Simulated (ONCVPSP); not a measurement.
# Pseudopotential generation for Eu: ONCV, PW91, scalar-relativistic.

Input for ONCVPSP 4.0.1:

```
# ATOM AND REFERENCE CONFIGURATION
# atsym  z   nc   nv     iexc    psfile
  Eu 63.00    9    5  -109134      upf
#
#   n    l    f
    1    0    2.00
    2    0    2.00
    2    1    6.00
    3    0    2.00
    3    1    6.00
    3    2   10.00
    4    0    2.00
    4    1    6.00
    4    2   10.00
    4    3    7.00
    5    0    2.00
    5    1    6.00
    5    2    1.00
    6    0    1.00
#
# PSEUDOPOTENTIAL AND OPTIMIZATION
# lmax
    3
#
#   l,   rc,      ep,       ncon, nbas, qcut
    0    2.70    0.00    4    8    5.20
    1    2.00    0.00    5    9    8.10
    2    2.35    0.00    4    9    4.10
    3    0.85    0.00    3    8   19.70
#
# LOCAL POTENTIAL
# lloc, lpopt,  rc(5),   dvloc0
    4    5    0.65   -1.00
#
# VANDERBILT-KLEINMAN-BYLANDER PROJECTORs
# l, nproj, debl
    0    2    2.70
    1    2    0.70
    2    1    0.50
    3    2    1.40
#
# MODEL CORE CHARGE
# icmod, fcfact, rcfact
    3    3.00    1.20
#
# LOG DERIVATIVE ANALYSIS
# epsh1, epsh2, depsh
   -3.00    5.00    0.02
#
# OUTPUT GRID
# rlmax, drl
    6.00    0.01
#
# TEST CONFIGURATIONS
# ncnf
    4
# nvcnf
#   n    l    f
    5
    4    3    7.00
    5    0    2.00
    5    1    6.00
    5    2    0.00
    6    0    2.00
#
    5
    4    3    7.00
    5    0    2.00
    5    1    6.00
    5    2    0.00
    6    0    1.00
#
    5
    4    3    7.00
    5    0    2.00
    5    1    6.00
    5    2    0.00
    6    0    0.00
#
    6
    4    3    7.00
    5    0    2.00
    5    1    6.00
    5    2    0.00
    6    0    0.00
    6    1    2.00
#
```

Command:

```bash
oncvpsp.x < Eu.dat > Eu.out
```

The program printed (shortened: citation, most of the input echo, consistency checks and plot data are left out):

```
ONCVPSP  (Optimized Norm-Conservinng Vanderbilt PSeudopotential)
scalar-relativistic version 4.0.1

. Perdew, J. A. Chevary, S. H. Vosko, K. A. Jackson, M. R. Pederson, D. J. Singh, and C. Fiolhais,  Phys. Rev. B 46, 6671 (1992)
LXC   Correlation
LXC     Perdew & Wang 91 (GGA)
LXC     [1] J. P. Perdew. In P. Ziesche and H. Eschrig, editors, Proceedings of the 75. WE-Heraeus-Seminar and 21st Annual International Symposium on Electronic Structure of Solids, 11. Berlin, 1991. Akademie Verlag.
LXC     [2] J. P. Perdew, J. A. Chevary, S. H. Vosko, K. A. Jackson, M. R. Pederson, D. J. Singh, and C. Fiolhais,  Phys. Rev. B 46, 6671 (1992)

sratom123: lschfb convergence ERROR n,l,iter=   4   3   4
```

The run stopped because the all-electron bound-state solver failed for one shell.

The run took about 0.05 s on one core of a shared server CPU.
